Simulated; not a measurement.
Reactions of CH5InO2S (`C[O][In]([OH])[SH]`).

Isolated molecules relaxed with PBE0-D4/def2-TZVP; ΔE leaves out vibrations. CCSD(T)/CBS is the MP2 limit (def2-TZVPP, def2-QZVPP) plus CCSD(T) − MP2 in def2-TZVPP, frozen cores. This one scheme is used for every species. No spin–orbit coupling; open shells (•) take unrestricted orbitals. def2 core potentials past Kr. For In outer-core shells are correlated without core-valence functions, which leaves a few kJ/mol of doubt a bond. One conformer a species, not always the lowest.

Task: Order these by ΔE at CCSD(T)/CBS, lowest first. (Best estimate.)
A. `C[O][In]([OH])[SH]` + `O[SiH3]` → `C[O][In]([OH])[O][SiH3]` + H₂S
B. `C[O][In]([OH])[SH]` + H₂O → `C[O][In]([OH])[OH]` + H₂S
C. `C[O][In]([OH])[SH]` + `CC(C)OB(O)F` → `C[O][In]([SH])[O]C(C)C` + `OB(O)F`
D. `C[O][In]([OH])[SH]` + `O[SiH3]` → `[OH][In]([SH])[O][SiH3]` + CH₃OH
E. `C[O][In]([OH])[SH]` → `C[O][In][OH]`• + `[SH]`•
F. `C[O][In]([OH])[SH]` + NH₃ → `C[O][In]([NH2])[SH]` + H₂O

Result: D (-27.8 kJ/mol), C (-1.5 kJ/mol), F (+14.6 kJ/mol), A (+47.9 kJ/mol), B (+69.1 kJ/mol), E (+319.6 kJ/mol).

Largest T1 diagnostic: 0.022, for `C[O][In][OH]`•.

Wall-clock times of runs on species here: PBE0-D4/def2-TZVP relaxation (15 runs), 0.6 s to 4 min each. They ran on 2 to 4 threads of various AMD EPYC, Arm Neoverse and Intel Xeon processors (where recorded), plus one NVIDIA H100 GPU for 5 of the runs. Some shared hosts and GPUs; development build.
